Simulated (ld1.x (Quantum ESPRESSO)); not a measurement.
Scattering properties, TM potential for Fr

ld1.x (Quantum ESPRESSO) 7.5 input, shortened:

```
&input
   title='Fr', zed=87., rel=2, dft='PBESOL', iswitch=3,
   config='[Rn] 6d-2 7s1 7p0', rel_dist='average'
 /
 &inputp
   pseudotype=2, tm=.true., lloc=0,
   nlcc=.false.
 /
3
6P  2  1   6.00   0.00  2.65  2.65  0.0
6D  3  2  -2.00   0.20  2.30  2.30  0.0
6S  1  0   2.00   0.00  2.40  2.40  0.0
 &test
   configts(1)='6s2 6p6 7s1 7p0'
 /
```

Open shells are filled in proportion to 2j + 1 (rel_dist='average').

Occupied shells without a wave of their own: 7s. They enter only through the test configuration that unscreens the potential.

The phase is arctan(r·u′/u) with u = r·R(r), unwrapped; energies in Ry, scanned from -4 to 5 Ry. A pole is an energy at which the radial function vanishes at the test radius. The pseudo phase is shifted by a multiple of π to meet the all-electron one at the reference energy, and phase errors are pseudo minus all-electron; the curves can meet again beyond the range given. Levels narrower than the energy grid can be missing from the lists of poles.

Question: For each channel, where are the poles, and over which energies does the pseudopotential scatter like the atom?

Answer:

```csv
channel,radius (bohr),reference energy (Ry),"poles, all-electron","poles, pseudo",unbroken range about the reference energy with phases within 0.05 rad,phase error 1 Ry above the reference energy (rad)
s,2.90,-2.08,"-1.80, 4.62","-1.80, 2.80",below -0.2,-0.011
p1/2,2.90,-1.15,-0.61,-0.62,below 1.3,-0.004
p3/2,2.90,-0.81,0.03,0.00,below 1.4,-0.007
d3/2,2.90,0.20,2.08,1.94,below 2.8,-0.011
d5/2,2.90,0.20,2.24,2.03,-4.0 to 2.6,-0.015
```

Phases in the p3/2 channel:

```
E (Ry)  all-electron  pseudo
 -4.00         1.371   1.370
 -3.76         1.361   1.361
 -3.52         1.351   1.350
 -3.28         1.338   1.337
 -3.04         1.323   1.321
 -2.80         1.304   1.302
 -2.56         1.280   1.278
 -2.32         1.248   1.246
 -2.08         1.203   1.200
 -1.84         1.133   1.130
 -1.60         1.011   1.006
 -1.36         0.748   0.742
 -1.12         0.057   0.051
 -0.88        -0.866  -0.866
 -0.64        -1.264  -1.264
 -0.40        -1.431  -1.434
 -0.16        -1.523  -1.527
  0.08        -1.583  -1.589
  0.32        -1.628  -1.636
  0.56        -1.665  -1.678
  0.80        -1.700  -1.717
  1.04        -1.734  -1.760
  1.28        -1.770  -1.809
  1.52        -1.812  -1.873
  1.76        -1.863  -1.966
  2.00        -1.931  -2.120
  2.24        -2.029  -2.425
  2.48        -2.183  -3.059
  2.72        -2.456  -3.796
  2.96        -2.943  -4.185
  3.20        -3.558  -4.371
  3.44        -3.985  -4.476
  3.68        -4.219  -4.543
  3.92        -4.354  -4.590
  4.16        -4.440  -4.626
  4.40        -4.499  -4.654
  4.64        -4.542  -4.679
  4.88        -4.575  -4.700
```

The calculation behind this took 9.9 s (wall time) on one thread (processor not recorded).
